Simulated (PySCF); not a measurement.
NICS in isomers of C5H6O2S2.

NICS is the negative of the GIAO shielding at a point without a nucleus: at the ring centre (0) and 1 Å above and below it (1); zz is the component along the ring normal. Level: GIAO PBE0/pcSseg-1 (PySCF, non-relativistic, gas phase) on the GFN2-xTB geometries, one conformer each. Atom numbers follow the mapped SMILES.

Question: Order these rings by mean NICS(1)zz, lowest (most negative) first (ppm).
A. ring C5–S6–C7–C8–S9 in `[O:1]=[CH:2][O:3][CH:4]=[C:5]1[S:6][CH2:7][CH2:8][S:9]1`
B. ring C5–C6–C7–C8–S9 in `[CH3:1][S:2](=[O:3])(=[O:4])[c:5]1[cH:6][cH:7][cH:8][s:9]1`
C. ring C4–C5–S6–C7–C8 in `[CH3:1][S@@:2](=[O:3])[c:4]1[cH:5][s:6][cH:7][c:8]1[OH:9]`

Answer: B (-26.1), C (-24.6), A (-3.9).

```csv
SMILES,ring,NICS(0),NICS(1),NICS(1)zz,HOMA,rms pucker (Å),ring atoms with four or more neighbours
CS(=O)(=O)c1cccs1,5-membered ring with S; formal bonds all aromatic,-12.8,-11.3,-26.1,0.82,0.00,0
C[S@@](=O)c1cscc1O,5-membered ring with S; formal bonds all aromatic,-14.8,-10.8,-24.6,0.78,0.00,0
O=COC=C1SCCS1,5-membered ring with 2 S; formal bonds all single,-10.0,-5.1,-3.9,–,0.21,2
```

NICS(0) gives another order. The isotropic NICS(1) gives the same order. HOMA uses Krygowski's 1993 parameters; it is left out where a ring has a four-coordinate atom, a triple bond, no multiple bond or a kind of bond without parameters. NICS(1) and NICS(1)zz are means over the two faces.

Run times: 3 timed runs behind this (PBE0/pcSseg-1 NMR shielding; inputs of 15 atoms) took 24 to 52 s of wall time each, on one thread of AMD EPYC 9R45 or Intel Xeon (where recorded). Some hosts were shared with other jobs, which can slow a run.
